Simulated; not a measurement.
Results of a calculation; reference values are marked as such.
Correlation energies from several functionals, in hartree. Species: Sb4+ [Kr] 4d10 5s1; Ir66+ [Ne] 3s1; Fr4+ [Hg] 6p3; Ba [Xe] 6s2. Code: a radial shooting solver on a logarithmic mesh with Libxc functionals. Model: non-relativistic Kohn-Sham, PBE, spin-polarised, spherical densities, point nucleus. Every spin shell is full or empty, so the densities are truly spherical. Functionals are evaluated on that one density, not self-consistently.

[
 {"functional": "PW92", "Sb4+": "-4.6719", "Ir66+": "-1.5158", "Fr4+": "-8.8839", "Ba": "-5.3562"},
 {"functional": "VWN5", "Sb4+": "-4.6926", "Ir66+": "-1.5195", "Fr4+": "-8.9199", "Ba": "-5.3786"},
 {"functional": "Wigner", "Sb4+": "-2.5232", "Ir66+": "-0.57733", "Fr4+": "-4.4537", "Ba": "-2.9696"},
 {"functional": "PBE", "Sb4+": "-2.5920", "Ir66+": "-0.46678", "Fr4+": "-5.2247", "Ba": "-3.0091"},
 {"functional": "PBEsol", "Sb4+": "-2.9291", "Ir66+": "-0.56422", "Fr4+": "-5.8445", "Ba": "-3.4026"},
 {"functional": "LYP", "Sb4+": "-2.4524", "Ir66+": "-0.56626", "Fr4+": "-4.5716", "Ba": "-2.8321"},
 {"functional": "P86", "Sb4+": "-2.9328", "Ir66+": "-0.97500", "Fr4+": "-5.8721", "Ba": "-3.4225"},
 {"functional": "SCAN", "Sb4+": "-2.5742", "Ir66+": "-0.47638", "Fr4+": "-5.2518", "Ba": "-3.0165"}
]

Cost: 4 timed runs behind this needed 0.11 to 0.33 s of wall time each, on one thread (processor not recorded).
